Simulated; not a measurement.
## Nudged elastic band run: H7NSSi2

input.yaml

```yaml
crystal:
  periodic: [false, false, false]
  atoms:
    - { symbol: Si, position_ang: [-0.208152, 1.478631, -0.995665] }
    - { symbol: "N", position_ang: [-0.289534, 0.517259, 0.460296] }
    - { symbol: Si, position_ang: [0.62212, -0.891399, 0.90719] }
    - { symbol: S, position_ang: [-0.528656, -2.714777, 0.959699] }
    - { symbol: H, position_ang: [0.893864, 0.920449, -1.829718] }
    - { symbol: H, position_ang: [-1.488061, 1.428385, -1.770551] }
    - { symbol: H, position_ang: [0.073133, 2.917197, -0.697122] }
    - { symbol: H, position_ang: [-1.03928, 0.764336, 1.10723] }
    - { symbol: H, position_ang: [1.124752, -0.803692, 2.307616] }
    - { symbol: H, position_ang: [1.741773, -0.982078, -0.070433] }
    - { symbol: H, position_ang: [-0.836559, -2.691413, -0.357843] }
basis:
  gaussian: { orbitals: def2-SVP }
hamiltonian:
  xc: r2scan
  dispersion: d4
neb:
  order_check: false
  images: 7
  f_tol: 0.2
  max_iterations: 60
  final_atoms:
    - { symbol: Si, position_ang: [-0.3502015, 1.77768335, -1.04773985] }
    - { symbol: "N", position_ang: [-0.01646656, 0.90898694, 0.43181673] }
    - { symbol: Si, position_ang: [1.23250732, -0.31159454, 0.65268789] }
    - { symbol: S, position_ang: [-0.38984978, -2.64704559, 0.54507448] }
    - { symbol: H, position_ang: [0.68411485, 1.37055522, -2.04177358] }
    - { symbol: H, position_ang: [-1.7088981, 1.45790799, -1.59585625] }
    - { symbol: H, position_ang: [-0.30107799, 3.25991776, -0.84251907] }
    - { symbol: H, position_ang: [-0.6341562, 1.11938401, 1.2160769] }
    - { symbol: H, position_ang: [0.95146577, -0.55014607, 2.15032109] }
    - { symbol: H, position_ang: [0.55405575, -3.35172909, 1.20861268] }
    - { symbol: H, position_ang: [0.04390643, -3.09102197, -0.65600201] }
  initial_path:
    images:
      - { positions_ang: [[-0.208152, 1.478631, -0.995665], [-0.289534, 0.517259, 0.460296], [0.62212, -0.891399, 0.90719], [-0.528656, -2.714777, 0.959699], [0.893864, 0.920449, -1.829718], [-1.488061, 1.428385, -1.770551], [0.073133, 2.917197, -0.697122], [-1.03928, 0.764336, 1.10723], [1.124752, -0.803692, 2.307616], [1.741773, -0.982078, -0.070433], [-0.836559, -2.691413, -0.357843]] }
      - { positions_ang: [[-0.19589526, 1.4914313, -0.97752513], [-0.392746, 0.41135174, 0.27781313], [0.61903672, -0.84355579, 0.77068303], [-0.41845334, -2.64989672, 1.0291845], [0.86343793, 1.02695415, -1.88015544], [-1.47202725, 1.63159955, -1.69351771], [0.14786571, 2.79384766, -0.48466442], [-1.11127556, 0.64414738, 0.94710316], [1.16126382, -0.56883593, 2.09975922], [1.67432739, -1.24294451, 0.16375915], [-0.81013416, -2.75120083, -0.23174049]] }
      - { positions_ang: [[-0.18363852, 1.50423161, -0.95938527], [-0.49595799, 0.30544448, 0.09533025], [0.61595344, -0.79571259, 0.63417607], [-0.30825067, -2.58501645, 1.09866999], [0.83301187, 1.13345931, -1.93059287], [-1.4559935, 1.8348141, -1.61648442], [0.22259842, 2.67049833, -0.27220683], [-1.18327113, 0.52395876, 0.78697632], [1.19777564, -0.33397986, 1.89190244], [1.60688177, -1.50381103, 0.3979513], [-0.78370933, -2.81098866, -0.10563798]] }
      - { positions_ang: [[-0.17138179, 1.51703191, -0.9412454], [-0.59916999, 0.19953722, -0.08715262], [0.61287017, -0.74786938, 0.4976691], [-0.19804801, -2.52013617, 1.16815549], [0.8025858, 1.23996446, -1.98103031], [-1.43995975, 2.03802864, -1.53945113], [0.29733113, 2.54714899, -0.05974925], [-1.25526669, 0.40377015, 0.62684947], [1.23428746, -0.0991238, 1.68404566], [1.53943616, -1.76467754, 0.63214345], [-0.75728449, -2.87077649, 0.02046453]] }
      - { positions_ang: [[-0.15912505, 1.52983222, -0.92310553], [-0.70238198, 0.09362996, -0.26963549], [0.60978689, -0.70002618, 0.36116213], [-0.08784534, -2.45525589, 1.23764098], [0.77215973, 1.34646962, -2.03146775], [-1.423926, 2.24124319, -1.46241784], [0.37206384, 2.42379966, 0.15270834], [-1.32726226, 0.28358153, 0.46672263], [1.27079928, 0.13573227, 1.47618888], [1.47199054, -2.02554405, 0.8663356], [-0.73085966, -2.93056432, 0.14656704]] }
      - { positions_ang: [[-0.20689416, 1.591795, -0.95426411], [-0.53090313, 0.2974692, -0.09427244], [0.765467, -0.60291827, 0.43404357], [-0.16334645, -2.50320332, 1.06449936], [0.75014851, 1.35249102, -2.03404421], [-1.49516902, 2.04540939, -1.49577744], [0.20377838, 2.63282918, -0.09609852], [-1.15398574, 0.49253215, 0.6540612], [1.1909659, -0.03573731, 1.64472193], [1.24250684, -2.35709031, 0.95190487], [-0.53716813, -2.97067873, -0.05407522]] }
      - { positions_ang: [[-0.25466327, 1.65375778, -0.98542269], [-0.35942427, 0.50130845, 0.08109062], [0.9211471, -0.50581036, 0.50692501], [-0.23884756, -2.55115074, 0.89135773], [0.72813729, 1.35851242, -2.03662066], [-1.56641205, 1.84957559, -1.52913704], [0.03549292, 2.84185871, -0.34490537], [-0.98070923, 0.70148277, 0.84139976], [1.11113253, -0.2072069, 1.81325498], [1.01302315, -2.68863657, 1.03747414], [-0.34347661, -3.01079314, -0.25471749]] }
      - { positions_ang: [[-0.30243239, 1.71572057, -1.01658127], [-0.18794541, 0.70514769, 0.25645367], [1.07682721, -0.40870245, 0.57980645], [-0.31434867, -2.59909816, 0.7182161], [0.70612607, 1.36453382, -2.03919712], [-1.63765507, 1.65374179, -1.56249665], [-0.13279253, 3.05088823, -0.59371222], [-0.80743271, 0.91043339, 1.02873833], [1.03129915, -0.37867649, 1.98178804], [0.78353945, -3.02018283, 1.12304341], [-0.14978509, -3.05090756, -0.45535975]] }
      - { positions_ang: [[-0.3502015, 1.77768335, -1.04773985], [-0.01646656, 0.90898694, 0.43181673], [1.23250732, -0.31159454, 0.65268789], [-0.38984978, -2.64704559, 0.54507448], [0.68411485, 1.37055522, -2.04177358], [-1.7088981, 1.45790799, -1.59585625], [-0.30107799, 3.25991776, -0.84251907], [-0.6341562, 1.11938401, 1.2160769], [0.95146577, -0.55014607, 2.15032109], [0.55405575, -3.35172909, 1.20861268], [0.04390643, -3.09102197, -0.65600201]] }
```

Command:

```bash
$ dft run input.yaml --threads 2 --pin off --max-ram 3072MiB --backend cpu --events-out ev --progress --plain --runs-dir out
```

Output, in part (warnings, iteration lines, the closing report on the highest movable image, with atoms numbered from 0):

```
NEB end point (image 0): max|allowed force component| = 1.861e-2 eV/Å (the criterion of neb.relax_end_points is 4.000e-2)
NEB end point (image 8): max|allowed force component| = 1.425e-2 eV/Å (the criterion of neb.relax_end_points is 4.000e-2)
NEB iter   1: max|band force component| = 6.763e0 eV/Å  barrier→ = 4.9381 eV  barrier← = 2.7699 eV  Δτ_max = 0.2000 Å  (250 SCF iters)
NEB iter   2: max|band force component| = 3.285e0 eV/Å  barrier→ = 3.3221 eV  barrier← = 1.1539 eV  Δτ_max = 0.1989 Å  (228 SCF iters)
NEB iter   3: max|band force component| = 2.090e0 eV/Å  barrier→ = 2.8566 eV  barrier← = 0.6884 eV  Δτ_max = 0.1998 Å  (209 SCF iters)
NEB iter   4: max|band force component| = 9.568e-1 eV/Å  barrier→ = 2.7303 eV  barrier← = 0.5621 eV  Δτ_max = 0.1983 Å  (204 SCF iters)
NEB iter   5: max|band force component| = 8.258e-1 eV/Å  barrier→ = 2.7138 eV  barrier← = 0.5456 eV  Δτ_max = 0.1968 Å  (202 SCF iters)
NEB iter   6: max|band force component| = 7.675e-1 eV/Å  barrier→ = 2.6198 eV  barrier← = 0.4515 eV  Δτ_max = 0.2000 Å  (208 SCF iters)
NEB iter   7: max|band force component| = 6.213e-1 eV/Å  barrier→ = 2.5055 eV  barrier← = 0.3373 eV  Δτ_max = 0.1993 Å  (204 SCF iters)
NEB iter   8: max|band force component| = 4.264e-1 eV/Å  barrier→ = 2.4545 eV  barrier← = 0.2863 eV  CI = image 5  Δτ_max = 0.1996 Å  (203 SCF iters)
NEB iter   9: max|band force component| = 3.863e-1 eV/Å  barrier→ = 2.4659 eV  barrier← = 0.2977 eV  CI = image 5  Δτ_max = 0.1993 Å  (200 SCF iters)
NEB iter  10: max|band force component| = 5.413e-1 eV/Å  barrier→ = 2.4646 eV  barrier← = 0.2964 eV  CI = image 5  Δτ_max = 0.1002 Å  (203 SCF iters)
NEB iter  11: max|band force component| = 3.998e-1 eV/Å  barrier→ = 2.4618 eV  barrier← = 0.2936 eV  CI = image 5  Δτ_max = 0.0997 Å  (204 SCF iters)
NEB iter  12: max|band force component| = 4.290e-1 eV/Å  barrier→ = 2.4702 eV  barrier← = 0.3020 eV  CI = image 5  Δτ_max = 0.0998 Å  (204 SCF iters)
NEB iter  13: max|band force component| = 4.297e-1 eV/Å  barrier→ = 2.4799 eV  barrier← = 0.3116 eV  CI = image 5  Δτ_max = 0.1970 Å  (202 SCF iters)
NEB iter  14: max|band force component| = 2.962e-1 eV/Å  barrier→ = 2.5070 eV  barrier← = 0.3388 eV  CI = image 5  Δτ_max = 0.1988 Å  (198 SCF iters)
NEB iter  15: max|band force component| = 2.141e-1 eV/Å  barrier→ = 2.5226 eV  barrier← = 0.3544 eV  CI = image 5  Δτ_max = 0.1014 Å  (201 SCF iters)
NEB iter  16: max|band force component| = 1.966e-1 eV/Å  barrier→ = 2.5168 eV  barrier← = 0.3486 eV  CI = image 5  Δτ_max = 0.0000 Å  (407 SCF iters)
Total energy: -28181.53699547 eV, -1035.6523824515 hartree
Atom 0 at    -0.306004     1.458267    -1.051154 Å, force     0.014853    -0.015500     0.002574 eV/Å
Atom 1 at    -0.060257     0.749210     0.533354 Å, force     0.036629    -0.030595     0.088394 eV/Å
Atom 2 at     1.063863    -0.492424     0.981532 Å, force    -0.027432    -0.070881    -0.118963 eV/Å
Atom 3 at    -0.220078    -2.815320     0.661933 Å, force     0.020387     0.060507     0.035239 eV/Å
Atom 4 at     0.725484     0.854975    -1.942164 Å, force    -0.000585     0.008192     0.003033 eV/Å
Atom 5 at    -1.668959     1.154537    -1.584961 Å, force    -0.001484    -0.001070     0.004702 eV/Å
Atom 6 at    -0.148957     2.943137    -1.013815 Å, force    -0.002891    -0.000916     0.004865 eV/Å
Atom 7 at    -0.691580     1.042132     1.279647 Å, force    -0.072925     0.057496    -0.039986 eV/Å
Atom 8 at     0.950688    -0.622843     2.473113 Å, force     0.002191    -0.024273    -0.007339 eV/Å
Atom 9 at     1.150544    -1.920957     0.205694 Å, force     0.009578    -0.002091     0.024375 eV/Å
Atom 10 at    -0.729344    -2.407815    -0.522481 Å, force     0.021680     0.019132     0.003105 eV/Å
Dipole moment:    -0.137404     0.439203    -0.050261 e Å
```

The forces met the threshold. The threshold of 0.2 eV/Å is loose, so the images may lie well off the minimum-energy path. Beside the main top the profile has a ripple of under 15 meV (maxima at images 1, 5), which may be a very shallow well or noise. Neighbouring images differ by up to 1.2 eV, so the band resolves the path poorly. The order of the stationary point at the top wasn't checked. The orbitals stay closed-shell, which can raise the energy where a bond breaks towards radicals; this wasn't checked here.

Final band (atoms are numbered from 1 in the order of the input):

```
image  path coordinate (Å)  energy (eV)  Si3–H10 (Å)  S4–H10 (Å)
    0                 0.00         0.00         1.49        3.04
    1                 0.62         0.01         1.49        3.05
    2                 1.23         0.00         1.49        3.02
    3                 1.85         0.08         1.48        2.83
    4                 2.47         1.30         1.46        2.24
    5                 3.09         2.52         1.63        1.70
    6                 4.21         2.23         2.89        1.35
    7                 5.34         2.18         3.21        1.35
    8                 6.46         2.17         3.16        1.35
```

The run took 3 min on 2 threads of Intel(R) Xeon(R) 6975P-C (Granite Rapids), on a shared host, peak memory 0.19 GiB.
